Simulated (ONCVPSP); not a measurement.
# Pt (Z = 78): ONCV pseudisation with PBE, scalar-relativistic reference atom.

Input for ONCVPSP 4.0.1:

```
# ATOM AND REFERENCE CONFIGURATION
# atsym  z   nc   nv     iexc    psfile
  Pt 78.00   11    3        4      upf
#
#   n    l    f
    1    0    2.00
    2    0    2.00
    2    1    6.00
    3    0    2.00
    3    1    6.00
    3    2   10.00
    4    0    2.00
    4    1    6.00
    4    2   10.00
    4    3   14.00
    5    0    2.00
    5    1    6.00
    5    2    9.00
    6    0    0.50
#
# PSEUDOPOTENTIAL AND OPTIMIZATION
# lmax
    2
#
#   l,   rc,      ep,       ncon, nbas, qcut
    0    1.75    0.00    4    7    3.50
    1    1.30    0.00    4    7    5.90
    2    2.00    0.00    4    8    9.40
#
# LOCAL POTENTIAL
# lloc, lpopt,  rc(5),   dvloc0
    4    5    1.05    1.00
#
# VANDERBILT-KLEINMAN-BYLANDER PROJECTORs
# l, nproj, debl
    0    2    1.30
    1    2    0.40
    2    2    1.50
#
# MODEL CORE CHARGE
# icmod, fcfact, rcfact
    3    4.75    1.05
#
# LOG DERIVATIVE ANALYSIS
# epsh1, epsh2, depsh
   -4.00    5.00    0.02
#
# OUTPUT GRID
# rlmax, drl
    6.00    0.01
#
# TEST CONFIGURATIONS
# ncnf
    4
# nvcnf
#   n    l    f
    3
    5    1    6.00
    5    2    9.00
    6    0    1.00
#
    3
    5    1    6.00
    5    2    9.00
    6    0    0.00
#
    3
    5    1    6.00
    5    2    8.00
    6    0    0.00
#
    3
    5    1    5.00
    5    2    9.00
    6    0    1.00
#
```

Command:

```bash
oncvpsp.x < Pt.dat > Pt.out
```

The program printed (shortened: citation, most of the input echo, consistency checks and plot data are left out):

```
ONCVPSP  (Optimized Norm-Conservinng Vanderbilt PSeudopotential)
scalar-relativistic version 4.0.1

#   n    l    f        energy (Ha)
    1    0    2.00    -2.8827352E+03
    2    0    2.00    -5.0652959E+02
    2    1    6.00    -4.3893300E+02
    3    0    2.00    -1.1909083E+02
    3    1    6.00    -9.9409688E+01
    3    2   10.00    -7.8088434E+01
    4    0    2.00    -2.5704772E+01
    4    1    6.00    -1.9251931E+01
    4    2   10.00    -1.1420541E+01
    4    3   14.00    -2.7199620E+00
    5    0    2.00    -3.8873414E+00
    5    1    6.00    -2.2052191E+00
    5    2    9.00    -3.7057968E-01
    6    0    0.50    -3.3670519E-01

Reference configufation results
  iterations    27
  all-electron total energy (Ha)   -1.84133798D+04

Begin loop to  construct optimized pseudo wave functions
and semi-local pseudopoentials for all angular momenta

   Wellstate for l =  0  n =  7
     eigenvalue =   0.9633
     asymptotic potential =   1.4633
     half-point radius =  3.5875

Calculating optimized projector #   1

 for l=   0

    Fraction of norm inside rc  0.116573
    Optimizing pswf for qcut=   3.51 a_B^-1,  ecut=   6.15 Ha

optimize: ERROR ps0norm > uunorm, code will stop
```

The run stopped because the continuity conditions at rc already need more norm inside rc than the all-electron wave has, so norm conservation cannot be met.

The run took about 0.35 s on one core of a shared server CPU.
